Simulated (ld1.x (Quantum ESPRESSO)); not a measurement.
**iridium: excitation energies, all-electron against RRKJ**

iridium, norm-conserving RRKJ (Kleinman–Bylander form), made with ld1.x (Quantum ESPRESSO) 7.5 (PBEsol, scalar-relativistic). Core [Kr] 4d10 4f14, reference 5s2 5p6 5d8 6s1 6p0. Waves: 5s (bound): rc 1.55 bohr; 5p (bound): rc 1.40 bohr; 5d (bound): rc 2.20 bohr. Local part: all-electron potential smoothed inside 1.55 bohr (lloc = -1). Core correction: a·sin(br)/r model core inside 0.80 bohr. rho0 = 0.01.

Occupied shells without a wave of their own: 6s. They enter only through the test configuration that unscreens the potential, and ld1.x also counts them in the model core charge.

Energies are relative to the spin-unpolarised reference configuration 5s2 5p6 5d8 6s1 6p0; without spin polarisation the order of configurations can differ from experiment. Not all tests gave a result: 1 of 7 tests not solved or not reliable. Left out of the table: 5s1 5p6 5d7 6s2 6p0 (solver errors, printed error -2384 eV).

ld1.x takes every shell without a wave as core, so the model core holds the 6s electrons as well and exchange and correlation see them twice. This cancels in the reference configuration, but the file is broken for other ones, and its errors say nothing about a proper core correction.

```json
{"valence configuration": "5s2 5p6 5d7 6s2 6p0", "charge": "0", "ΔE all-electron (eV)": "0.320", "error AE − PS (meV)": "-217"}
{"valence configuration": "5s2 5p6 5d7 6s1 6p0", "charge": "+1", "ΔE all-electron (eV)": "10.248", "error AE − PS (meV)": "-31"}
{"valence configuration": "5s2 5p6 5d7 6s0 6p0", "charge": "+2", "ΔE all-electron (eV)": "27.744", "error AE − PS (meV)": "+81"}
{"valence configuration": "5s2 5p6 5d7 6s1.5 6p0", "charge": "+0.5", "ΔE all-electron (eV)": "4.379", "error AE − PS (meV)": "-117"}
{"valence configuration": "5s2 5p6 5d8 6s0 6p0", "charge": "+1", "ΔE all-electron (eV)": "8.998", "error AE − PS (meV)": "+148"}
{"valence configuration": "5s2 5p6 5d5 6s0 6p0", "charge": "+4", "ΔE all-electron (eV)": "101.926", "error AE − PS (meV)": "-99"}
```

Levels in the configuration 5s2 5p6 5d7 6s2 6p0:

| level | all-electron (eV) | pseudo (eV) |
| --- | --- | --- |
| 5s | -98.037 | -98.086 |
| 5p | -54.720 | -54.782 |
| 5d | -7.176 | -7.218 |
| 6s | -6.375 | -6.164 |

The calculation behind this took 2.7 s of wall time on one thread (processor not recorded).
